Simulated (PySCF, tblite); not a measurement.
Isomers of C6H14P2S. Method: GFN2-xTB as coded in tblite; computed harmonic values from a numerical Hessian at the method's own geometry, unscaled. Against measured fundamentals such values can be off by several per cent, at times by over 20. Modes of hydrogen on phosphorus can be 10 to 20 % off. One conformer each.

Electronic energies: PBE0/pcSseg-1 single points on the GFN2-xTB geometries (PySCF, gas phase).

| SMILES | electronic energy, lowest = 0 (kJ/mol) |
| --- | --- |
| CC(C)[P@@](P)(=S)C1CC1 | 27.2 |
| CP(C)P1CCSCC1 | 0.0 |
| C=CC[P@@](P)(=S)C(C)C | 26.8 |
| PCCP1CCSCC1 | 58.4 |

Problem. How do GFN2-xTB zero-point energies change the relative energies?

Solution. 
| SMILES | ZPE (kJ/mol) | of it from modes above 1550 cm⁻¹ | electronic (kJ/mol) | with ZPE, lowest = 0 (kJ/mol) | lowest mode (cm⁻¹) | rings |
| --- | --- | --- | --- | --- | --- | --- |
| CP(C)P1CCSCC1 | 490.0 | 249.0 | 0.0 | 0.0 | 37 | 1 |
| C=CC[P@@](P)(=S)C(C)C | 478.0 | 253.8 | 26.8 | 14.8 | 47 | 0 |
| CC(C)[P@@](P)(=S)C1CC1 | 483.2 | 244.6 | 27.2 | 20.4 | 45 | 1 |
| PCCP1CCSCC1 | 483.1 | 239.0 | 58.4 | 51.5 | 43 | 1 |

The zero-point energies span 12.0 kJ/mol, from `C=CC[P@@](P)(=S)C(C)C` to `CP(C)P1CCSCC1`. The order is unchanged.

Problem. And how do the electronic energies of GFN2-xTB itself compare?

Solution. `CP(C)P1CCSCC1` 28.2; `C=CC[P@@](P)(=S)C(C)C` 28.4; `CC(C)[P@@](P)(=S)C1CC1` 0.0; `PCCP1CCSCC1` 84.2 kJ/mol, lowest = 0. Against the energies above, taken from the same isomer `CP(C)P1CCSCC1`, the largest difference is 55.4 kJ/mol.

Problem. What do entropy and thermal enthalpy add at 298.15 K and 1 bar (rigid rotor, harmonic oscillator, one conformer each)?

Solution. 
| SMILES | point group | symmetry number | S (J/(mol K)) | H − H(0) (kJ/mol) | ZPE + H − H(0) − TS (kJ/mol) |
| --- | --- | --- | --- | --- | --- |
| CP(C)P1CCSCC1 | Cs | 1 | 460.6 | 35.08 | 387.8 |
| C=CC[P@@](P)(=S)C(C)C | C1 | 1 | 485.4 | 38.29 | 371.6 |
| CC(C)[P@@](P)(=S)C1CC1 | C1 | 1 | 472.1 | 36.58 | 379.0 |
| PCCP1CCSCC1 | C1 | 1 | 453.7 | 33.37 | 381.2 |

Wall times with 23 atoms in the input, where recorded: PBE0/pcSseg-1 NMR shielding in PySCF (4 runs), 51 s to 2.5 min each. They ran on one thread of Arm Neoverse V2 (where recorded). Some hosts were shared with other jobs.
